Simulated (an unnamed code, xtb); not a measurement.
Species: sum formula HSF2, net charge 1, singlet state. SMILES: F[SH+]F

Atoms: F1, S2, F3, H4. Bonds: F1-S2, S2-F3, S2-H4.

Optimised bond lengths (Å) and angles (degrees) at several levels: GFN2-xTB with xtb; SVWN5/def2-TZVP with the unnamed code; PBE0/def2-TZVP with the unnamed code.

```tsv
coordinate	GFN2-xTB	SVWN5/def2-TZVP	PBE0/def2-TZVP
F1-S2	___	1.526	1.520
S2-F3	___	1.526	1.520
S2-H4	___	1.392	1.370
F1-S2-F3	___	102.2	102.0
F1-S2-H4	___	96.3	96.7
```

Task: Some entries are withheld; supply them.

Result: 
- F1-S2, GFN2-xTB: 1.568
- S2-F3, GFN2-xTB: 1.568
- S2-H4, GFN2-xTB: 1.428
- F1-S2-F3, GFN2-xTB: 98.8
- F1-S2-H4, GFN2-xTB: 93.4
